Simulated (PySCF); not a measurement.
Input of a run on `C([SiH2][SiH2]NC)/C=C\C`: the job's settings, then the atoms in Å.
```
{"job": {"kind": "nmr", "xc": "PBE0", "basis": "pcSseg-1", "solvent": "chloroform", "pop": true}, "charge": 0, "multiplicity": 1}
C     -3.265591     0.762352     1.366534
C     -3.384575     0.524861    -0.102387
C     -2.829911    -0.471084    -0.808606
C     -1.936175    -1.554423    -0.297812
Si    -0.105945    -1.132932    -0.608980
Si     0.488951     0.796185     0.596837
N      2.164464     1.169136     0.340928
C      3.256787     0.246377     0.527218
H     -2.724712     1.702450     1.570813
H     -4.259086     0.866845     1.833138
H     -2.730320    -0.043402     1.888452
H     -3.988151     1.253487    -0.656035
H     -3.007229    -0.479067    -1.890570
H     -2.151710    -2.510846    -0.802395
H     -2.060724    -1.725656     0.783620
H      0.116938    -0.901290    -2.072690
H      0.750893    -2.298917    -0.207210
H      0.093067     0.565326     2.035473
H     -0.288149     1.983673     0.125229
H      2.433367     2.143151     0.425268
H      2.938411    -0.773874     0.258370
H      4.107325     0.494172    -0.130186
H      3.640917     0.198529     1.565582
```

Method: GIAO PBE0/pcSseg-1 NMR shielding, non-relativistic, IEF-PCM chloroform (PySCF, density fitting); geometry PBE0-D3(BJ)/def2-SVP, gas phase, not relaxed in the solvent; ε = 4.711, cavity from Bondi-type radii × 1.2.

**Question.** What does the run print?

**Answer.** 
```
coarse grid: 19040 points
cycle   1  E = -832.5831796225  dE =  3.994e-01  |g| = 4.814e-01  |ddm| = 4.149e+00
cycle   2  E = -832.5592189755  dE =  2.396e-02  |g| = 5.868e-01  |ddm| = 1.028e+00
cycle   3  E = -832.6410215183  dE = -8.180e-02  |g| = 6.741e-02  |ddm| = 6.170e-01
cycle   4  E = -832.6417695634  dE = -7.480e-04  |g| = 3.073e-02  |ddm| = 8.247e-02
cycle   5  E = -832.6419859668  dE = -2.164e-04  |g| = 4.902e-03  |ddm| = 3.027e-02
cycle   6  E = -832.6419913164  dE = -5.350e-06  |g| = 1.156e-03  |ddm| = 5.834e-03
final grid: 171464 points
cycle   7  E = -832.6857547132  dE = -4.336e-05  |g| = 8.499e-03  |ddm| = 3.305e-02
cycle   8  E = -832.6857464830  dE =  8.230e-06  |g| = 1.037e-02  |ddm| = 1.695e-02
cycle   9  E = -832.6857731640  dE = -2.668e-05  |g| = 8.465e-04  |ddm| = 9.233e-03
cycle  10  E = -832.6857732990  dE = -1.350e-07  |g| = 2.967e-04  |ddm| = 9.174e-04
cycle  11  E = -832.6857733180  dE = -1.897e-08  |g| = 6.582e-05  |ddm| = 2.576e-04
cycle  12  E = -832.6857733187  dE = -7.510e-10  |g| = 3.386e-05  |ddm| = 7.727e-05
cycle  13  E = -832.6857733190  dE = -2.783e-10  |g| = 6.087e-06  |ddm| = 3.145e-05
converged SCF energy = -832.6857733190

GIAO shielding tensors (ppm)
atom      isotropic    diamagn.    paramagn.     s11        s22        s33       span
  0 C      169.513     249.849     -80.336    151.940    176.137    180.462     28.522
  1 C       52.320     255.086    -202.767    -61.278     60.776    157.461    218.739
  2 C       49.641     258.439    -208.798    -65.711     61.620    153.015    218.726
  3 C      174.918     255.548     -80.630    154.746    178.285    191.723     36.977
  4 Si     421.927     883.707    -461.780    378.683    415.992    471.106     92.422
  5 Si     397.658     883.073    -485.415    332.907    375.613    484.455    151.547
  6 N      263.133     323.972     -60.839    225.514    256.208    307.678     82.164
  7 C      151.700     242.128     -90.428    129.230    140.389    185.482     56.252
  8 H       29.895      31.484      -1.589     25.969     28.448     35.266      9.297
  9 H       29.690      25.562       4.129     25.315     26.812     36.944     11.630
 10 H       29.547      32.478      -2.931     26.039     30.419     32.182      6.143
 11 H       25.769      29.411      -3.642     23.196     25.799     28.312      5.115
 12 H       25.532      31.158      -5.626     22.819     25.898     27.880      5.061
 13 H       29.534      29.763      -0.229     24.675     27.206     36.722     12.047
 14 H       29.348      32.861      -3.512     25.812     28.565     33.669      7.856
 15 H       27.550      32.113      -4.563     24.057     26.298     32.296      8.239
 16 H       26.977      31.591      -4.614     23.028     25.957     31.945      8.917
 17 H       26.400      32.698      -6.298     21.720     26.602     30.879      9.158
 18 H       26.600      33.398      -6.798     22.574     26.842     30.383      7.809
 19 H       31.358      31.832      -0.474     20.815     30.034     43.226     22.411
 20 H       28.880      30.071      -1.191     23.882     29.308     33.449      9.567
 21 H       28.493      26.813       1.680     23.662     25.982     35.835     12.173
 22 H       28.561      27.043       1.519     23.717     26.079     35.889     12.172
```

The cycles run first on a coarse grid and then on the final one, and are numbered through; the first dE on the final grid is taken against the last density's energy on that grid. The program numbers atoms from 0. Energies include the polarisation term of the continuum.

**Question.** The same input without solvent ends at -832.682056 Eh. What does the continuum change?

**Answer.** The energy falls by 0.003717 Eh, 2.33 kcal/mol; the polarisation term alone is -2.47 kcal/mol. HOMO -6.53 → -6.48 eV, LUMO 0.06 → 0.12 eV, dipole 0.93 → 1.12 D. The SCF took 13 cycles in the solvent and 13 in the gas phase.

On one thread of an Arm Neoverse N1 (shared host), this took 83 s wall and 1.3 GiB of memory at its peak. This is the whole shielding run at PBE0/pcSseg-1 in chloroform, SCF included.

Shape of the structure used: `[CH3:1]/[CH:2]=[CH:3]\[CH2:4][SiH2:5][SiH2:6][NH:7][CH3:8]`: C2–C3–C4–Si5 -98°, C3–C4–Si5–Si6 64°, C4–Si5–Si6–N7 179°, Si5–Si6–N7–C8 -53°.
